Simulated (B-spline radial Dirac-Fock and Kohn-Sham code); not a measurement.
## Db⁵⁺: non-radiative channels of the 4d5/2 vacancy

System: the Db⁵⁺ ion in the configuration [Rn] 5f14 (predicted ground configuration).

Calculated with an atomic code on a B-spline grid, using independent-particle rates on relativistic LDA orbitals of the hole state (multipoles up to L = 3, Coulomb Auger matrix elements, transition energies from Dirac-Fock). Kinetic energies are configuration averages from the vacuum level; the two-hole energies are estimated from single-hole states.

```
transition  kinetic energy (eV)  width (meV)  share (%)
   N5-N6O3                16.93          108        1.7
   N5-N7O3                41.00          880       13.6
   N5-O1O2                66.04         22.3        0.3
   N5-N6O4                158.9         61.6        0.9
   N5-N6O5                178.9          787       12.1
   N5-N7O4                182.5          928       14.3
   N5-O1O3                199.7         24.8        0.4
   N5-N7O5                203.1         1560       24.0
   N5-O2O3                293.0         26.3        0.4
   N5-N7P1                307.9          204        3.1
   N5-N7P2                342.4          188        2.9
   N5-N6O6                343.9         21.8        0.3
   N5-O1O5                358.5          101        1.5
   N5-N7O6                367.4          129        2.0
   N5-N7P3                369.5          140        2.2
   N5-N7O7                371.2          192        3.0
   N5-O2O5                453.4         99.9        1.5
   N5-O1O6                521.6         32.1        0.5
   N5-O1O7                525.1         50.1        0.8
   N5-O3O5                589.0          125        1.9
   N5-O4O5                727.8          131        2.0
   N5-O5O5                748.1          144        2.2
   N5-O5O6                910.8          128        2.0
   N5-O5O7                915.5          153        2.4
```

Coster-Kronig rates are the weakest part of this model and often come out 1.5 to 2.5 times too large. The listed channels hold 96 % of the non-radiative rate. Summed by principal shells, of 6.49 eV in all: NNO 72.1 %, NOO 17.7 %, NNP 8.9 %, NOP 1.2 %.
